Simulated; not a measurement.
Question: Fm+, configuration [Rn] 5f12 7s1 (the NIST ground configuration). Calculated with a radial shooting solver on a logarithmic mesh with Libxc functionals: scalar-relativistic Kohn-Sham, LDA (Slater exchange, Perdew-Wang correlation), spin-unpolarised, spherical densities, point nucleus; hard spherical wall at 4 bohr. Some entries of the table are withheld. Estimate them.

orbital,occ.,eigenvalue (eV),r(max) (bohr),<r> (bohr)
1s,2,-142892.6,0.006893,0.01197
2s,2,-27612.66,0.04217,0.05023
2p,6,-22141.96,0.03709,0.04812
3s,2,-7152.278,0.1202,0.1300
3p,6,-5664.643,(1),0.1364
3d,10,-4549.040,0.1029,0.1247
4s,2,-1907.672,0.2666,0.2792
4p,6,-1424.208,(2),0.3050
4d,10,-999.5296,0.2921,0.3151
4f,14,-569.6760,0.2494,0.3048
5s,2,-440.4551,0.5419,0.5656
5p,6,-285.0388,0.6081,0.6431
5d,10,-139.5182,0.6781,0.7436
6s,2,-63.7722,1.138,1.254
6p,6,-28.7668,1.400,1.597
5f,12,-8.3468,0.8268,1.107
6d,0,-0.6328,2.021,2.143
7s,1,-0.5057,2.554,2.440
7p,0,(3),2.840,2.497
6f,0,23.0613,2.738,2.488

Answer: 
(1) 3p r(max) (bohr): 0.1254
(2) 4p r(max) (bohr): 0.2896
(3) 7p eigenvalue (eV): 13.1653

Timing: the run behind this took 0.31 s (wall time) on one thread (processor not recorded).
